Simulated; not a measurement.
A set of 12 reactions (ligand exchange), with CCSD(T)/CBS values in kJ/mol:

| reaction | ΔE |
| --- | --- |
| `C#C[SiH2][GeH3]` + `CCN` → `CC[NH][GeH3]` + `C#C[SiH3]` | 17.3 |
| `C/N=C(\C)[SiH3]` + `N=C[O][AlH2]` → `[AlH2][O]/C=N\[SiH3]` + `C/C=N/C` | -69.7 |
| `[SiH3][SiH2][SiH2][SiH2][GeH2][SiH3]` + `NCS` → `NCS[SiH3]` + `[SiH3][SiH2][SiH2][SiH2][GeH3]` | -28.2 |
| `[F][InH][SH]` + `N#CO` → `N#C[O][InH][F]` + H₂S | 27.7 |
| `BOC[SiH3]` + `C=C=C(O)Cl` → `C=C=C(Cl)O[SiH3]` + `BOC` | -103.6 |
| `BSBS` + `[AlH2][SH]` → `[AlH2][S]BS` + `BS` | -4.1 |
| `CB[S][GeH3]` + `[NH2][AlH2]` → `CB[NH][AlH2]` + `[SH][GeH3]` | -21.4 |
| `N[SiH2][SiH3]` + `FBN[SiH3]` → `FBN([SiH3])[SiH3]` + `N[SiH3]` | -49.8 |
| `[GeH3][Te][GeH3]` + `NC=O` → `O=C[NH][GeH3]` + `[GeH3][TeH]` | 54.7 |
| `C[SiH2]SB(O)O` + `C[SiH](S)Cl` → `C[SiH2]S[SiH](C)Cl` + `OB(O)S` | -1.1 |
| `[SiH3]C([SiH3])S` + `[OH][GaH][SH]` → `[SiH3][O][GaH][SH]` + `[SiH3]CS` | -98.7 |
| `C[SiH](N)[SiH2]N` + `N[SiH](O)F` → `N[SiH2]O[SiH](N)F` + `C[SiH2]N` | -138.6 |

Isolated molecules relaxed with PBE0-D4/def2-TZVP; ΔE leaves out vibrations. CCSD(T)/CBS adds triple-zeta CCSD(T) − MP2 to the extrapolated MP2 energy (def2 sets, frozen cores). This one scheme is used for every species. Double bonds are as drawn, so ΔE can hold a change between cis and trans. Functionals use def2-TZVPP. B3LYP here is the variant with VWN-RPA as its local correlation; programs differ in this. def2 core potentials past Kr. For Ga, Ge, In, Te outer-core shells are correlated without core-valence functions, which leaves a few kJ/mol of doubt a bond. Scalar relativity is left out up to krypton. Each species was taken in one conformer, which may not be the lowest. Close contacts that the SMILES don't draw, and that count in the energies: H···Al 1.95 Å in `CB[NH][AlH2]`.

Q: Give the mean, mean absolute and largest difference (level minus CCSD(T)/CBS, kJ/mol) for: PBE-D4, ωB97X-V, ωB97M-V, PBE, r2SCAN, PBE0, B3LYP, MP2/def2-TZVPP, SCS-MP2/def2-TZVPP, CCSD/def2-TZVPP, HF/def2-QZVPP, MP2/def2-QZVPP, SCS-MP2/def2-QZVPP, CCSD/CBS(def2). (Estimate.)

A: the program gave:
```
             level   mean  mean absolute  largest
            PBE-D4    9.0           10.0     27.0
           ωB97X-V    0.2            1.9      4.7
           ωB97M-V   -0.3            1.9      3.8
               PBE    8.9            9.7     26.4
            r2SCAN    1.9            3.9      9.9
              PBE0    6.2            7.7     19.0
             B3LYP   -0.2            4.0     10.5
    MP2/def2-TZVPP   -2.5            3.5     -9.0
SCS-MP2/def2-TZVPP   -4.9            5.7    -10.6
   CCSD/def2-TZVPP   -2.0            2.6     -7.9
     HF/def2-QZVPP  -11.0           13.8    -31.7
    MP2/def2-QZVPP   -2.3            3.9     -9.2
SCS-MP2/def2-QZVPP   -4.7            5.5    -10.1
    CCSD/CBS(def2)   -1.0            1.4     -4.2
```

The largest T1 diagnostic in the set is 0.017, for `N#C[O][InH][F]` (customary mark 0.02).

CCSD(T)/CBS is a level of theory with its own doubt, and the functionals carry their triple-zeta basis error, so these figures describe this set and don't rank the functionals.

Wall times of runs on species here (3 to 20 atoms): PBE-D4/def2-TZVPP single point (48 runs), 0.2 to 6 s each on 2 to 4 threads, plus one NVIDIA H100 GPU for 6 of the runs; wB97X-V/def2-TZVPP single point (48 runs), 0.45 to 15 s each on 2 to 4 threads, plus one NVIDIA H100 GPU for 6 of the runs; wB97M-V/def2-TZVPP single point (48 runs), 0.7 to 20 s each on 2 to 4 threads, plus one NVIDIA H100 GPU for 6 of the runs; MP2/def2-QZVPP single point (37 runs), 4.9 to 47 s each on 2 to 4 threads, plus one NVIDIA H100 GPU for 7 of the runs; PBE0-D4/def2-TZVP relaxation (48 runs), 0.6 s to 2.2 min each on 2 to 4 threads, plus one NVIDIA H100 GPU for 8 of the runs; PBE0-D4/def2-TZVP vibrational analysis (37 runs), 2.9 s to 3 min each on 2 to 4 threads, plus one NVIDIA H100 GPU for 2 of the runs. They ran on various AMD EPYC, Arm Neoverse and Intel Xeon processors (where recorded). Some hosts and some GPUs were shared with other jobs. The program was a development build.
